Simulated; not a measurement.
Values are calculated unless marked as measured or tabulated.
Problem. These are the eigenvalues of the occupied orbitals of an atom or ion with whole-number occupations (eV). Code: a radial shooting solver on a logarithmic mesh with Libxc functionals. Model: Dirac Kohn-Sham, LDA (Slater exchange, Perdew-Wang correlation), spin-unpolarised, spherical densities, finite nucleus; Fermi nuclear charge, rms radius of each element as measured or else 0.836 A^(1/3) + 0.57 fm.

orbital  eigenvalue
1s1/2     -128278.6
2s1/2     -24365.96
2p1/2     -23567.94
2p3/2     -18833.76
3s1/2     -6243.622
3p1/2     -5871.714
3p3/2     -4768.887
3d3/2     -4174.482
3d5/2     -3956.057
4s1/2     -1638.234
4p1/2     -1466.990
4p3/2     -1173.052
4d3/2     -899.2625
4d5/2     -845.9793
4f5/2     -485.0723
4f7/2     -470.6832
5s1/2     -380.5049
5p1/2     -311.4207
5p3/2     -237.8127
5d3/2     -136.1545
5d5/2     -125.2034
6s1/2      -66.3898
6p1/2      -46.2170
6p3/2      -34.7224
5f5/2      -17.6956
5f7/2      -16.3736

Which element is it, and in what charge state? The configuration may be excited. Open shells, if any, are shared by 2j + 1.

Solution. Z = 96, curium, charge +2: Cm2+ in [Rn] 5f8. The list shows which subshells hold electrons but not how many an open one holds; the 1s level, -4714.2 hartree, gives Z - s = 97.1 by -(Z - s)^2/2, which with screening and relativity narrows Z to a few neighbours, and the depths of the outer levels then fix element, charge and occupations together.

Cost: the run behind this took 0.14 s of wall time on one thread (processor not recorded).
